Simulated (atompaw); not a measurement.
## An all-electron radial function and its pseudo partner (Bk (Z = 97))

Columns: radius, all-electron u(r) and pseudo u(r) of the 7s shell (level -4.61 eV) of berkelium in the configuration [Xe] 4f14 5d10 5f8 6s2 6p6 6d1 7s2 7p0; PBE, scalar-relativistic, PAW (atompaw) scheme, atompaw 4.2.0.5.

| r (bohr) | all-electron | pseudo |
| --- | --- | --- |
| 0.115 | 0.0779 | -0.0949 |
| 0.231 | -0.1246 | -0.1849 |
| 0.346 | 0.0397 | -0.2633 |
| 0.462 | 0.1737 | -0.3269 |
| 0.577 | 0.1266 | -0.3711 |
| 0.692 | -0.0125 | -0.3943 |
| 0.808 | -0.1513 | -0.3956 |
| 0.923 | -0.2415 | -0.3756 |
| 1.038 | -0.2755 | -0.3361 |
| 1.154 | -0.2608 | -0.2795 |
| 1.269 | -0.2109 | -0.2103 |
| 1.385 | -0.1381 | -0.1312 |
| 1.500 | -0.0541 | -0.0476 |
| 1.615 | 0.0336 | 0.0376 |
| 1.731 | 0.1204 | 0.1221 |
| 1.846 | 0.2013 | 0.2016 |
| 1.962 | 0.2754 | 0.2754 |
| 2.077 | 0.3405 | 0.3405 |
| 2.192 | 0.3969 | 0.3969 |
| 2.308 | 0.4451 | 0.4451 |
| 2.423 | 0.4847 | 0.4847 |
| 2.538 | 0.5168 | 0.5168 |
| 2.654 | 0.5422 | 0.5422 |
| 2.769 | 0.5612 | 0.5612 |
| 2.885 | 0.5748 | 0.5748 |
| 3.000 | 0.5835 | 0.5835 |

How many radial nodes do the two functions have?

The all-electron 7s function has n − l − 1 = 6 (the table is too coarse to show those close to the nucleus); the pseudo-wave has 1, since 1 lower shell of the same l stays in the valence.

At about which radius was the pseudo-wave matched?

2.05 bohr. The columns agree to 0.0005 from 1.85 bohr on; several derivatives are matched, so the curves merge somewhat inside the radius.

Is the pseudo-wave norm-conserving?

No, it belongs to a PAW set: the norm inside the radius is not constrained, and the difference is carried by the augmentation charge.

Run time: the atompaw run behind this took 9.6 s (wall time) on one thread (processor not recorded).
